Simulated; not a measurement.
Problem. These are the eigenvalues of the occupied orbitals of an atom or ion with whole-number occupations (hartree). Method: Dirac Kohn-Sham, SOGGA, spin-unpolarised, spherical densities, point nucleus; computed with a radial shooting solver on a logarithmic mesh with Libxc functionals.

| orbital | eigenvalue |
|---|---|
| 1s1/2 | -6913.463 |
| 2s1/2 | -1399.163 |
| 2p1/2 | -1354.454 |
| 2p3/2 | -974.0617 |
| 3s1/2 | -373.8633 |
| 3p1/2 | -354.1435 |
| 3p3/2 | -262.3232 |
| 3d3/2 | -234.6748 |
| 3d5/2 | -218.9051 |
| 4s1/2 | -106.4820 |
| 4p1/2 | -97.26494 |
| 4p3/2 | -71.21052 |
| 4d3/2 | -57.81448 |
| 4d5/2 | -53.59431 |
| 4f5/2 | -35.99667 |
| 4f7/2 | -34.76042 |
| 5s1/2 | -27.73495 |
| 5p1/2 | -23.72556 |
| 5p3/2 | -16.32257 |
| 5d3/2 | -10.75276 |
| 5d5/2 | -9.70624 |
| 6s1/2 | -5.39346 |
| 6p1/2 | -3.98690 |
| 5f5/2 | -3.17427 |
| 5f7/2 | -2.95880 |
| 6p3/2 | -2.46278 |
| 6d3/2 | -0.91390 |
| 7s1/2 | -0.79479 |
| 6d5/2 | -0.78850 |
| 6f5/2 | -0.02129 |

Which element is it, and in what charge state? The configuration may be excited. Open shells, if any, fill j = l - 1/2 first.

Solution. Z = 111, roentgenium, charge 0: Rg in [Hg] 5f14 6p4 6d10 7s1 6f2. The list shows which subshells hold electrons but not how many an open one holds; the 1s level, -6913.5 hartree, gives Z - s = 117.6 by -(Z - s)^2/2, which with screening and relativity narrows Z to a few neighbours, and the depths of the outer levels then fix element, charge and occupations together.

Run time: the run behind this took 0.25 s of wall time on one thread of Arm Neoverse V2. The host was shared with other jobs.
